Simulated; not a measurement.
## Molecular dynamics of Cl₂H₃NSi

The input (input.yaml):

```yaml
crystal:
  periodic: [false, false, false]
  atoms:
    - { symbol: Si, position_ang: [-0.014148, 0.067386, -0.01745] }
    - { symbol: H, position_ang: [0.222908, 0.19006, 1.398497] }
    - { symbol: Cl, position_ang: [1.819899, -0.217138, -1.003786] }
    - { symbol: "N", position_ang: [-0.823059, 1.430327, -0.581063] }
    - { symbol: H, position_ang: [-1.108019, 1.569871, -1.558717] }
    - { symbol: H, position_ang: [-1.05221, 2.226372, 0.026561] }
    - { symbol: Cl, position_ang: [-1.111171, -1.684079, -0.394143] }
basis:
  gaussian: { orbitals: STO-3G }
hamiltonian:
  xc: cam_b3lyp
md:
  timestep: 0.5
  n_steps: 150
  ensemble: nve
  temperature: 2000.0
  initial_velocities: maxwell_boltzmann
  seed: 716550
  masses: [{ species: H, mass: 2.014 }]
```

Launched with:

```bash
$ dft run input.yaml --threads 1 --pin off --max-ram 2048MiB --backend cpu --events-out ev --progress --plain --runs-dir out
```

It starts from a relaxed structure.

Output, in part (one step line in 2, the closing report, with atoms numbered from 0):

```
md step     0: t =     0.00 fs  T =  2000.0 K  F+E_penalty+E_count = -34078.96786431 eV  E_kin = 1.292600 eV  conserved = -34077.67526432 eV  (19 SCF iters)
md step     2: t =     1.00 fs  T =  1726.0 K  F+E_penalty+E_count = -34078.78920416 eV  E_kin = 1.115514 eV  conserved = -34077.67369031 eV  (24 SCF iters)
md step     4: t =     2.00 fs  T =  1179.8 K  F+E_penalty+E_count = -34078.42785842 eV  E_kin = 0.762482 eV  conserved = -34077.66537597 eV  (24 SCF iters)
md step     6: t =     3.00 fs  T =  1047.9 K  F+E_penalty+E_count = -34078.34223452 eV  E_kin = 0.677227 eV  conserved = -34077.66500780 eV  (24 SCF iters)
md step     8: t =     4.00 fs  T =  1377.8 K  F+E_penalty+E_count = -34078.56234140 eV  E_kin = 0.890449 eV  conserved = -34077.67189221 eV  (24 SCF iters)
md step    10: t =     5.00 fs  T =  1601.6 K  F+E_penalty+E_count = -34078.70830243 eV  E_kin = 1.035135 eV  conserved = -34077.67316736 eV  (24 SCF iters)
md step    12: t =     6.00 fs  T =  1509.3 K  F+E_penalty+E_count = -34078.64637129 eV  E_kin = 0.975450 eV  conserved = -34077.67092106 eV  (26 SCF iters)
md step    14: t =     7.00 fs  T =  1245.7 K  F+E_penalty+E_count = -34078.47386315 eV  E_kin = 0.805105 eV  conserved = -34077.66875818 eV  (26 SCF iters)
md step    16: t =     8.00 fs  T =  1002.7 K  F+E_penalty+E_count = -34078.31515685 eV  E_kin = 0.648039 eV  conserved = -34077.66711766 eV  (26 SCF iters)
md step    18: t =     9.00 fs  T =   929.6 K  F+E_penalty+E_count = -34078.26719864 eV  E_kin = 0.600777 eV  conserved = -34077.66642175 eV  (26 SCF iters)
md step    20: t =    10.00 fs  T =  1080.5 K  F+E_penalty+E_count = -34078.36595914 eV  E_kin = 0.698351 eV  conserved = -34077.66760796 eV  (26 SCF iters)
md step    22: t =    11.00 fs  T =  1341.9 K  F+E_penalty+E_count = -34078.53784518 eV  E_kin = 0.867301 eV  conserved = -34077.67054373 eV  (26 SCF iters)
md step    24: t =    12.00 fs  T =  1456.3 K  F+E_penalty+E_count = -34078.61463330 eV  E_kin = 0.941220 eV  conserved = -34077.67341349 eV  (26 SCF iters)
md step    26: t =    13.00 fs  T =  1213.6 K  F+E_penalty+E_count = -34078.45655469 eV  E_kin = 0.784324 eV  conserved = -34077.67223116 eV  (26 SCF iters)
md step    28: t =    14.00 fs  T =   792.7 K  F+E_penalty+E_count = -34078.17801026 eV  E_kin = 0.512336 eV  conserved = -34077.66567419 eV  (25 SCF iters)
md step    30: t =    15.00 fs  T =   742.5 K  F+E_penalty+E_count = -34078.14475975 eV  E_kin = 0.479903 eV  conserved = -34077.66485628 eV  (26 SCF iters)
md step    32: t =    16.00 fs  T =  1125.9 K  F+E_penalty+E_count = -34078.39909943 eV  E_kin = 0.727655 eV  conserved = -34077.67144430 eV  (21 SCF iters)
md step    34: t =    17.00 fs  T =  1403.4 K  F+E_penalty+E_count = -34078.58080684 eV  E_kin = 0.907016 eV  conserved = -34077.67379078 eV  (26 SCF iters)
md step    36: t =    18.00 fs  T =  1297.0 K  F+E_penalty+E_count = -34078.50994432 eV  E_kin = 0.838240 eV  conserved = -34077.67170388 eV  (25 SCF iters)
md step    38: t =    19.00 fs  T =   939.7 K  F+E_penalty+E_count = -34078.27619029 eV  E_kin = 0.607351 eV  conserved = -34077.66883976 eV  (26 SCF iters)
md step    40: t =    20.00 fs  T =   584.9 K  F+E_penalty+E_count = -34078.04466507 eV  E_kin = 0.378005 eV  conserved = -34077.66666044 eV  (26 SCF iters)
md step    42: t =    21.00 fs  T =   435.7 K  F+E_penalty+E_count = -34077.94752339 eV  E_kin = 0.281603 eV  conserved = -34077.66592076 eV  (26 SCF iters)
md step    44: t =    22.00 fs  T =   561.5 K  F+E_penalty+E_count = -34078.02985443 eV  E_kin = 0.362923 eV  conserved = -34077.66693100 eV  (26 SCF iters)
md step    46: t =    23.00 fs  T =   868.7 K  F+E_penalty+E_count = -34078.23062284 eV  E_kin = 0.561426 eV  conserved = -34077.66919685 eV  (26 SCF iters)
md step    48: t =    24.00 fs  T =  1145.3 K  F+E_penalty+E_count = -34078.41214474 eV  E_kin = 0.740217 eV  conserved = -34077.67192798 eV  (26 SCF iters)
md step    50: t =    25.00 fs  T =  1152.4 K  F+E_penalty+E_count = -34078.41830433 eV  E_kin = 0.744786 eV  conserved = -34077.67351787 eV  (26 SCF iters)
md step    52: t =    26.00 fs  T =   801.6 K  F+E_penalty+E_count = -34078.18866508 eV  E_kin = 0.518059 eV  conserved = -34077.67060650 eV  (26 SCF iters)
md step    54: t =    27.00 fs  T =   409.1 K  F+E_penalty+E_count = -34077.92900869 eV  E_kin = 0.264422 eV  conserved = -34077.66458662 eV  (26 SCF iters)
md step    56: t =    28.00 fs  T =   469.0 K  F+E_penalty+E_count = -34077.96902372 eV  E_kin = 0.303104 eV  conserved = -34077.66591926 eV  (26 SCF iters)
md step    58: t =    29.00 fs  T =   878.4 K  F+E_penalty+E_count = -34078.23963399 eV  E_kin = 0.567714 eV  conserved = -34077.67191955 eV  (26 SCF iters)
md step    60: t =    30.00 fs  T =  1125.0 K  F+E_penalty+E_count = -34078.40019437 eV  E_kin = 0.727072 eV  conserved = -34077.67312281 eV  (26 SCF iters)
md step    62: t =    31.00 fs  T =  1035.1 K  F+E_penalty+E_count = -34078.33969484 eV  E_kin = 0.668958 eV  conserved = -34077.67073638 eV  (25 SCF iters)
md step    64: t =    32.00 fs  T =   782.7 K  F+E_penalty+E_count = -34078.17402540 eV  E_kin = 0.505883 eV  conserved = -34077.66814262 eV  (26 SCF iters)
md step    66: t =    33.00 fs  T =   599.1 K  F+E_penalty+E_count = -34078.05401344 eV  E_kin = 0.387176 eV  conserved = -34077.66683713 eV  (21 SCF iters)
md step    68: t =    34.00 fs  T =   609.2 K  F+E_penalty+E_count = -34078.06079851 eV  E_kin = 0.393753 eV  conserved = -34077.66704524 eV  (26 SCF iters)
md step    70: t =    35.00 fs  T =   800.8 K  F+E_penalty+E_count = -34078.18563493 eV  E_kin = 0.517557 eV  conserved = -34077.66807822 eV  (26 SCF iters)
md step    72: t =    36.00 fs  T =  1077.7 K  F+E_penalty+E_count = -34078.36594794 eV  E_kin = 0.696542 eV  conserved = -34077.66940633 eV  (25 SCF iters)
md step    74: t =    37.00 fs  T =  1310.1 K  F+E_penalty+E_count = -34078.51790652 eV  E_kin = 0.846739 eV  conserved = -34077.67116725 eV  (26 SCF iters)
md step    76: t =    38.00 fs  T =  1346.3 K  F+E_penalty+E_count = -34078.54257047 eV  E_kin = 0.870123 eV  conserved = -34077.67244765 eV  (25 SCF iters)
md step    78: t =    39.00 fs  T =  1125.7 K  F+E_penalty+E_count = -34078.39725965 eV  E_kin = 0.727536 eV  conserved = -34077.66972384 eV  (24 SCF iters)
md step    80: t =    40.00 fs  T =   932.4 K  F+E_penalty+E_count = -34078.26709384 eV  E_kin = 0.602578 eV  conserved = -34077.66451538 eV  (24 SCF iters)
md step    82: t =    41.00 fs  T =  1159.1 K  F+E_penalty+E_count = -34078.41679190 eV  E_kin = 0.749119 eV  conserved = -34077.66767245 eV  (25 SCF iters)
md step    84: t =    42.00 fs  T =  1553.4 K  F+E_penalty+E_count = -34078.67799916 eV  E_kin = 1.003933 eV  conserved = -34077.67406577 eV  (25 SCF iters)
md step    86: t =    43.00 fs  T =  1584.3 K  F+E_penalty+E_count = -34078.69759599 eV  E_kin = 1.023914 eV  conserved = -34077.67368244 eV  (25 SCF iters)
md step    88: t =    44.00 fs  T =  1234.4 K  F+E_penalty+E_count = -34078.46718915 eV  E_kin = 0.797780 eV  conserved = -34077.66940896 eV  (25 SCF iters)
md step    90: t =    45.00 fs  T =   856.2 K  F+E_penalty+E_count = -34078.21988835 eV  E_kin = 0.553345 eV  conserved = -34077.66654363 eV  (25 SCF iters)
md step    92: t =    46.00 fs  T =   712.3 K  F+E_penalty+E_count = -34078.12703441 eV  E_kin = 0.460388 eV  conserved = -34077.66664683 eV  (25 SCF iters)
md step    94: t =    47.00 fs  T =   813.1 K  F+E_penalty+E_count = -34078.19328366 eV  E_kin = 0.525481 eV  conserved = -34077.66780216 eV  (26 SCF iters)
md step    96: t =    48.00 fs  T =  1051.1 K  F+E_penalty+E_count = -34078.34828465 eV  E_kin = 0.679313 eV  conserved = -34077.66897148 eV  (26 SCF iters)
md step    98: t =    49.00 fs  T =  1299.9 K  F+E_penalty+E_count = -34078.51096883 eV  E_kin = 0.840117 eV  conserved = -34077.67085210 eV  (25 SCF iters)
md step   100: t =    50.00 fs  T =  1388.4 K  F+E_penalty+E_count = -34078.57012575 eV  E_kin = 0.897349 eV  conserved = -34077.67277654 eV  (24 SCF iters)
md step   102: t =    51.00 fs  T =  1197.4 K  F+E_penalty+E_count = -34078.44452771 eV  E_kin = 0.773890 eV  conserved = -34077.67063731 eV  (25 SCF iters)
md step   104: t =    52.00 fs  T =   966.6 K  F+E_penalty+E_count = -34078.28990552 eV  E_kin = 0.624722 eV  conserved = -34077.66518346 eV  (25 SCF iters)
md step   106: t =    53.00 fs  T =  1109.5 K  F+E_penalty+E_count = -34078.38520024 eV  E_kin = 0.717089 eV  conserved = -34077.66811091 eV  (24 SCF iters)
md step   108: t =    54.00 fs  T =  1400.8 K  F+E_penalty+E_count = -34078.57953942 eV  E_kin = 0.905315 eV  conserved = -34077.67422399 eV  (23 SCF iters)
md step   110: t =    55.00 fs  T =  1349.1 K  F+E_penalty+E_count = -34078.54453234 eV  E_kin = 0.871927 eV  conserved = -34077.67260514 eV  (23 SCF iters)
md step   112: t =    56.00 fs  T =  1041.6 K  F+E_penalty+E_count = -34078.34098299 eV  E_kin = 0.673167 eV  conserved = -34077.66781622 eV  (23 SCF iters)
md step   114: t =    57.00 fs  T =   861.5 K  F+E_penalty+E_count = -34078.22361772 eV  E_kin = 0.556805 eV  conserved = -34077.66681299 eV  (25 SCF iters)
md step   116: t =    58.00 fs  T =   914.3 K  F+E_penalty+E_count = -34078.25950217 eV  E_kin = 0.590920 eV  conserved = -34077.66858242 eV  (25 SCF iters)
md step   118: t =    59.00 fs  T =  1056.0 K  F+E_penalty+E_count = -34078.35199024 eV  E_kin = 0.682518 eV  conserved = -34077.66947235 eV  (26 SCF iters)
md step   120: t =    60.00 fs  T =  1181.7 K  F+E_penalty+E_count = -34078.43336059 eV  E_kin = 0.763701 eV  conserved = -34077.66965985 eV  (25 SCF iters)
md step   122: t =    61.00 fs  T =  1249.3 K  F+E_penalty+E_count = -34078.47788319 eV  E_kin = 0.807444 eV  conserved = -34077.67043905 eV  (25 SCF iters)
md step   124: t =    62.00 fs  T =  1192.8 K  F+E_penalty+E_count = -34078.44197774 eV  E_kin = 0.770893 eV  conserved = -34077.67108453 eV  (26 SCF iters)
md step   126: t =    63.00 fs  T =   992.5 K  F+E_penalty+E_count = -34078.31047904 eV  E_kin = 0.641485 eV  conserved = -34077.66899417 eV  (26 SCF iters)
md step   128: t =    64.00 fs  T =   854.8 K  F+E_penalty+E_count = -34078.21835554 eV  E_kin = 0.552435 eV  conserved = -34077.66592091 eV  (25 SCF iters)
md step   130: t =    65.00 fs  T =  1009.1 K  F+E_penalty+E_count = -34078.32091506 eV  E_kin = 0.652192 eV  conserved = -34077.66872299 eV  (24 SCF iters)
md step   132: t =    66.00 fs  T =  1230.6 K  F+E_penalty+E_count = -34078.46857690 eV  E_kin = 0.795342 eV  conserved = -34077.67323525 eV  (23 SCF iters)
md step   134: t =    67.00 fs  T =  1160.4 K  F+E_penalty+E_count = -34078.42168029 eV  E_kin = 0.749956 eV  conserved = -34077.67172402 eV  (25 SCF iters)
md step   136: t =    68.00 fs  T =   901.8 K  F+E_penalty+E_count = -34078.25050866 eV  E_kin = 0.582836 eV  conserved = -34077.66767272 eV  (21 SCF iters)
md step   138: t =    69.00 fs  T =   773.5 K  F+E_penalty+E_count = -34078.16760289 eV  E_kin = 0.499908 eV  conserved = -34077.66769507 eV  (26 SCF iters)
md step   140: t =    70.00 fs  T =   792.4 K  F+E_penalty+E_count = -34078.18180046 eV  E_kin = 0.512108 eV  conserved = -34077.66969199 eV  (26 SCF iters)
md step   142: t =    71.00 fs  T =   790.3 K  F+E_penalty+E_count = -34078.18058821 eV  E_kin = 0.510778 eV  conserved = -34077.66980985 eV  (26 SCF iters)
md step   144: t =    72.00 fs  T =   727.2 K  F+E_penalty+E_count = -34078.13885121 eV  E_kin = 0.469972 eV  conserved = -34077.66887889 eV  (26 SCF iters)
md step   146: t =    73.00 fs  T =   664.1 K  F+E_penalty+E_count = -34078.09782402 eV  E_kin = 0.429221 eV  conserved = -34077.66860350 eV  (26 SCF iters)
md step   148: t =    74.00 fs  T =   624.9 K  F+E_penalty+E_count = -34078.07298202 eV  E_kin = 0.403849 eV  conserved = -34077.66913272 eV  (26 SCF iters)
md step   150: t =    75.00 fs  T =   579.1 K  F+E_penalty+E_count = -34078.04342844 eV  E_kin = 0.374267 eV  conserved = -34077.66916165 eV  (21 SCF iters)
Total energy: -34078.04351570 eV, -1252.3450002743 hartree
Atom 0 at     0.036158     0.024617     0.088475 Å, force    -1.076969    -0.435149    -3.180630 eV/Å
Atom 1 at     0.248464     0.163826     1.467253 Å, force     0.366197    -0.061291     1.266687 eV/Å
Atom 2 at     1.820857    -0.163238    -1.059959 Å, force    -0.488531     0.075031     0.804605 eV/Å
Atom 3 at    -0.858735     1.316620    -0.823497 Å, force    -2.761939     0.748298     3.819255 eV/Å
Atom 4 at    -0.133719     2.039293    -0.857483 Å, force     1.341082     1.613192    -0.718160 eV/Å
Atom 5 at    -1.559564     1.861350    -0.041390 Å, force     2.135056    -2.208547    -2.578657 eV/Å
Atom 6 at    -1.165868    -1.663609    -0.365983 Å, force     0.485104     0.268466     0.586900 eV/Å
Dipole moment:     0.015344     0.671769     0.760689 e Å
```

The run went to its last step. The conserved energy stayed within 1.7 meV per atom of its start (net change 0.87 meV per atom), so the integration is sound. Over the second half the temperature averaged 0.52 of the 2000 K drawn at the start: a run that starts near a minimum puts about half its kinetic energy into the potential. A run of 0.075 ps of so small a system gives no equilibrium averages. Limits of this set-up: minimal basis.

The same pairs are bonded in the first frame and the last. Pairs count as bonded within 1.25 times the sum of covalent radii (0.12 Å more for H–H).

Last frame:

```xyz
7
Properties=species:S:1:pos:R:3
Si 0.036 0.025 0.088
H 0.248 0.164 1.467
Cl 1.821 -0.163 -1.060
N -0.859 1.317 -0.824
H -0.134 2.039 -0.858
H -1.560 1.861 -0.041
Cl -1.166 -1.664 -0.366
```

Run time: 5.9 min on 1 thread of Intel(R) Xeon(R) Platinum 8259CL CPU @ 2.50GHz (Skylake/Cascade Lake), on a shared host, peak memory 0.12 GiB.
